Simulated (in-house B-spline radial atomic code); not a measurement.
## Neutral berkelium: [Rn] 5f8 7s2 11d1 (an excited or competing configuration)

Computed with a radial B-spline atomic code at the basis-set limit: Dirac-Hartree-Fock, average of configuration, Fermi nucleus of rms radius 5.81532 fm.

Screening seen three ways: the hydrogenic charge with the same mean radius, Z_r = [3n² - l(l+1)]/(2<r>), the one with the same energy, Z_e = n√(-2ε), and Slater's rules. Values are occupation-weighted means over j. An effective charge above Z reflects the relativistic contraction of the inner shells.

```tsv
shell	electrons	ε (eV)	<r> (bohr)	Z_r	Z_e	Slater
1s	2	-132570	0.0126	119.03	98.71	96.70
2s	2	-25479	0.05201	115.37	86.55	92.85
2p	6	-21256	0.0491	101.84	79.05	92.85
3s	2	-6639.2	0.1356	99.52	66.27	85.75
3p	6	-5447.7	0.1401	89.22	60.03	85.75
3d	10	-4286.6	0.1296	81.03	53.25	75.85
4s	2	-1800.1	0.2934	81.79	46.01	69.25
4p	6	-1400.1	0.3154	72.93	40.58	69.25
4d	10	-962.96	0.3289	63.85	33.65	57.85
4f	14	-540.72	0.3214	56.01	25.22	46.45
5s	2	-433.99	0.6057	61.92	28.24	39.35
5p	6	-302.97	0.6775	53.87	23.59	39.35
5d	10	-152.13	0.7929	43.51	16.72	25.85
6s	2	-76.916	1.335	40.43	14.27	12.45
6p	6	-41.743	1.637	32.38	10.51	12.45
5f	8	-22.275	1.156	27.26	6.40	16.55
7s	2	-11.77	3.599	20.42	6.51	3.85
11d	1	-0.25674	76.66	2.33	1.51	1.00
```

The least bound orbital is 11d5/2 at -0.256 eV, and it is also the most diffuse (<r> = 76.9 bohr). The part-filled 5f shell lies below the filled 7s shell in orbital energy.

Spin-orbit splittings of the orbital energies (j = l + 1/2 above j = l - 1/2 when positive): 2p 5001 eV, 3p 1179 eV, 3d 230.1 eV, 4p 319.4 eV, 4d 57.97 eV, 4f 15.57 eV, 5p 79.75 eV, 5d 12.24 eV, 6p 14.12 eV, 5f 1.572 eV, 11d 0.001972 eV.

For the 1s electron the small component carries 14.4 % of the norm, the zero-frequency Breit interaction raises the level by 616.2 eV, self-energy by 435.9 eV, and vacuum polarisation lowers it by 117.9 eV.

The calculation behind this needed 10 s of wall time on one thread (processor not recorded).
